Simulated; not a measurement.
## Reading a saddle point

A first-order saddle point of SiNH5F2, closed shell, PBE0-D4/def2-TZVP, with one imaginary mode of 1430i cm⁻¹:

```tsv
atom	x (Å)	y (Å)	z (Å)
Si1	-0.0438	0.5070	0.5881
H2	-1.6056	-0.0243	-0.0930
F3	-0.4044	1.9598	0.0378
F4	1.4797	0.8186	1.0490
H5	-0.5379	-0.0513	1.8582
H6	-0.8604	-0.7002	-0.5916
N7	0.3623	-0.7266	-0.7218
H8	0.5934	-0.3111	-1.6182
H9	1.0168	-1.4718	-0.5085
```

Computed with an electronic-structure code (basis: def2-TZVPP and def2-QZVPP); correlated methods freeze the cores. Extrapolation: Hartree–Fock as exp(−7.88 √X), correlation as X^−2.97.

(1) Which contacts change along the imaginary mode, and what lies on either side? (A judgement: the text doesn't fix the answer.)

(2) Which side is lower, and how far does the saddle lie above each? (Judge from chemistry; the value comes from the calculation.)

T1 diagnostic: at most 0.012.

## Answers

(1) Computed: The step is SiH₂F₂ ([F][SiH2][F]) + NH₃ → SiNH₃F₂ ([NH2][SiH]([F])[F]) + H₂, with the molecules in contact on both sides. Shortening one way: Si1–N7, H2–H6; lengthening the same way: Si1–H2, H6–N7.
| pair | one side (Å) | saddle (Å) | other side (Å) |
| --- | --- | --- | --- |
| Si1–N7 | 2.33 | 1.84 | 1.69 |
| H2–H6 | 2.79 | 1.12 | 0.75 |
| Si1–H2 | 1.48 | 1.78 | 4.34 |
| H6–N7 | 1.01 | 1.23 | 2.84 |

(2) Computed: The side with Si1–N7, H2–H6 short is lower by 0.348 eV; the saddle lies 2.213 eV above it and 1.864 eV above the other (CCSD(T) at an estimated basis limit (MP2 extrapolated from triple and quadruple zeta, plus CCSD(T) − MP2 in triple zeta); electronic energies).

Labels in which every atom is bracketed show which atoms are joined, not bond orders.

For scale, one of the runs: CCSD(T)/def2-TZVPP, 205 basis functions, launched by `dft run in.yaml --threads 4 --pin off --events-out ev --progress --plain --max-ram 9574MiB`. The run took 19 s on 4 CPU threads of an AMD EPYC 9R45 (shared host), with 2.8 GiB of host memory at its peak.
